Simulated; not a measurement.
`CSC(O)[SiH3]` + H₂S → `OC([SiH3])S` + CH₃SH  (substitution at a C–S bond)

Isolated molecules relaxed with PBE0-D4/def2-TZVP; ΔE leaves out vibrations. CBS: MP2 limit from def2 TZ/QZ plus the TZ coupled-cluster correction, frozen cores. This one scheme is used for every species. Functionals use def2-TZVPP. B3LYP here is the variant with VWN-RPA as its local correlation; programs differ in this. Each species was taken in one conformer, which may not be the lowest.

Is it downhill or uphill in electronic energy at CCSD(T)/CBS, and by how much? (An estimate is asked.)

The calculation gave: Uphill: ΔE = +3.7 kcal/mol.

What do these levels give: PBE-D4, PBE0-D4, ωB97X-V, B2PLYP, B3LYP, MP2/CBS(def2)? (Estimate.)

The program gave: PBE-D4 3.5, PBE0-D4 3.4, ωB97X-V 3.4, B2PLYP 3.1, B3LYP 2.5, MP2/CBS(def2) 4.1 kcal/mol.

Largest T1 diagnostic among the species: 0.012.

The D4 term adds +1.0 kcal/mol with B3LYP and +0.6 kcal/mol with PBE0; it sums over pairs of atoms, weighted by their polarisabilities, and B3LYP, whose exchange is more repulsive, gets the larger term. In def2-TZVPP, CCSD(T) changes the Hartree–Fock value by +1.6 kcal/mol (the triples alone add +0.3 kcal/mol) and MP2 changes it by +2.0 kcal/mol.

Wall times of runs on species here (3 to 13 atoms): PBE-D4/def2-TZVPP single point (4 runs), 0.2 to 3.7 s each; CCSD(T)/def2-TZVPP single point (4 runs), 0.3 s to 3.7 min each. They ran on 2 to 4 threads of various Arm Neoverse and Intel Xeon processors (where recorded). Some hosts were shared, so the times are rough. The program was a development build.
